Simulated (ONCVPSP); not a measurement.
actinium, ONCV: configuration errors across variants

ONCVPSP 4.0.1 input, shortened (lines: element, Z, core and valence counts, functional; n l f; lmax; l rc ep ncon nbas qcut; lloc lpopt rc5 dvloc0; l nproj debl; icmod fcfact rcfact), LDA (Perdew-Wang 92), scalar-relativistic:

```
  Ac 89.00   13    4  -001012      upf
    1    0    2.00
    2    0    2.00
    2    1    6.00
    3    0    2.00
    3    1    6.00
    3    2   10.00
    4    0    2.00
    4    1    6.00
    4    2   10.00
    4    3   14.00
    5    0    2.00
    5    1    6.00
    5    2   10.00
    6    0    2.00
    6    1    6.00
    6    2    1.00
    7    0    1.00
    3
    0    2.55    0.00    3    6    4.60
    1    3.05    0.00    3    6    3.70
    2    4.00    0.00    4    9    4.60
    3    4.05    0.31    4    8    2.60
    4    5    2.50    2.00
    0    2    3.80
    1    2    1.60
    2    2    0.60
    3    3    3.50
    3    2.25    1.30
```

In the f channel the program set the typed energies aside and used -0.214, 3.286, 6.786 Ha.

All-electron excitation energies from the reference (eV): (1) 6s2 6p6 6d1 7s2 -6.453; (2) 6s2 6p6 6d1 7s0 11.521; (3) 6s2 6p6 6d0 7s0 28.779; (4) 5f1 6s2 6p6 6d0 7s1 2.392.

A true bound ghost makes a file unfit for plane-wave use even where its test errors are small: the radial tests pick states by their node count and pass the ghost by.

Errors AE − PS in meV (a dash: test not solved or not reliable):

```csv
change,(1),(2),(3),(4),bound ghosts,GHOST(+) flags above zero
base,+1.0,-4.0,-3.3,+533,f,f
"core correction Teter function fitted to the true core (icmod 2), fcfact 0.3",+0.9,-4.3,-3.2,+533,f,f
"local potential polynomial inside 2.50 bohr (lpopt 5, dvloc0 1 Ha)",+1.0,-4.0,-3.3,+533,none,f
"core correction Teter function, fcfact 3.3, rcfact 1.3",+0.9,-4.1,-3.8,+533,f,f
f: qcut 3,+1.0,-4.0,-3.3,+493,none,f
p: rc 4.14,+0.9,-4.5,-7.5,+533,f,f
d: rc 2.62,+0.9,-4.2,+3.9,+533,f,f
```

Problem. Give the same row for: local potential polynomial inside 2.35 bohr (lpopt 4, dvloc0 -1 Ha).

Solution. +1.0, -4.0, -3.4, +533; bound ghosts: none; GHOST(+) flags above zero: s, f.

Run times: 8 timed runs behind this took 6.5 to 7.1 s of wall time each (median 6.8 s), on one thread (processor not recorded).
